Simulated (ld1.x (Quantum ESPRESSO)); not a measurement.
**PBE TM dataset for H, scalar-relativistic all-electron reference.**

* Element: hydrogen
* Generator: ld1.x (Quantum ESPRESSO) 7.5
* Type: norm-conserving Troullier–Martins (Kleinman–Bylander form)
* Functional: PBE
* Relativity: scalar-relativistic
* Frozen core: none
* Valence charge: 1
* Reference configuration: 1s1
* Partial waves: 1s (bound): rc 1.40 bohr
* Local potential: the s channel
* Core correction: none

All-electron outer shells of the reference configuration (PBE, scalar-relativistic, ld1.x):

| shell | level (eV) | outermost node (bohr) | outermost maximum (bohr) |
| --- | --- | --- | --- |
| 1s | -6.49 | – | 1.03 |

(1) Estimate the cutoffs (Ry, on a coarse ladder) from which the occupation-weighted sum of valence levels, in a spherical-Bessel basis at the reference potential, stays within 10 and 1 mRy of its value at 400 Ry.

(2) What does a ghost test show?

Results:

(1) 18 Ry and 30 Ry.

(2) No extra level below or beside the all-electron valence levels (s, p, d, f tested).

The calculation behind this took 0.18 s on one thread (processor not recorded).
